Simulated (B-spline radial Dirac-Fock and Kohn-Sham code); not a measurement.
These are calculated numbers from a radial atomic solver; the model is Dirac-Fock (average of configuration) total-energy differences with a finite nucleus, the Breit interaction including its frequency dependence, and self-energy and vacuum-polarisation corrections. Correlation energy is missing from these numbers.

**Question.** Identify the element and charge state from the binding energies below (tabulated ground configuration; the least bound level is included).

| level | binding energy (eV) |
| --- | --- |
| K | 31188.5 |
| L1 | 5384.5 |
| L2 | 5064.8 |
| L3 | 4815.3 |
| M2 | 1455.4 |
| M5 | 1171.7 |
| N1 | 691.9 |

**Answer.** Sb²²⁺: Z = 51 with 29 electrons, [Ar] 3d10 4s1. The hydrogen-like estimate √(E/Ry) = 47.9 for the K level lies 3.1 below Z (screening lowers it, relativity raises it); the outermost level, at 691.9 eV, fixes the charge.

**Question.** An atom or ion in its tabulated ground configuration has these computed binding energies (the last is its least bound level). Which is it?

| level | binding energy (eV) |
| --- | --- |
| 2p1/2 | 16768.2 |
| 3p1/2 | 5113.3 |
| 3p3/2 | 4617.6 |
| 4s | 2284.8 |
| 4p1/2 | 2152.2 |
| 4p3/2 | 2005.1 |
| 4d | 1774.7 |

**Answer.** Pb³⁷⁺: Z = 82 with 45 electrons, [Kr] 4d9.

**Question.** Identify the element and charge state from the binding energies below (tabulated ground configuration; the least bound level is included).

| level | binding energy (eV) |
| --- | --- |
| 2p1/2 | 12958.4 |
| 3p1/2 | 3687.6 |
| 3d3/2 | 2951.9 |
| 3d5/2 | 2885.0 |
| 4p1/2 | 1430.7 |
| 4d5/2 | 1143.6 |
| 4f | 936.3 |

**Answer.** Re²⁸⁺: Z = 75 with 47 electrons, [Kr] 4d10 4f1.

**Question.** Identify the element and charge state from the binding energies below (tabulated ground configuration; the least bound level is included).

| level | binding energy (eV) |
| --- | --- |
| 2s | 15751.9 |
| 2p1/2 | 15139.1 |
| 3p1/2 | 4840.3 |
| 3p3/2 | 4448.8 |
| 3d5/2 | 3930.2 |
| 4p3/2 | 2056.8 |
| 4d | 1865.7 |

**Answer.** Pt⁴⁰⁺: Z = 78 with 38 electrons, [Kr] 4d2.

**Question.** Identify the element and charge state from the binding energies below (tabulated ground configuration; the least bound level is included).

| level | binding energy (eV) |
| --- | --- |
| K | 135110.2 |
| M1 | 6943.4 |
| M4 | 4660.9 |
| N7 | 695.6 |
| O1 | 591.6 |
| O5 | 293.3 |
| O6,7 | 160.9 |

**Answer.** Cf¹⁰⁺: Z = 98 with 88 electrons, [Xe] 4f14 5d10 5f6 6s2 6p2. The hydrogen-like estimate √(E/Ry) = 99.7 for the K level lies 1.7 above Z (screening lowers it, relativity raises it); the outermost level, at 160.9 eV, fixes the charge.
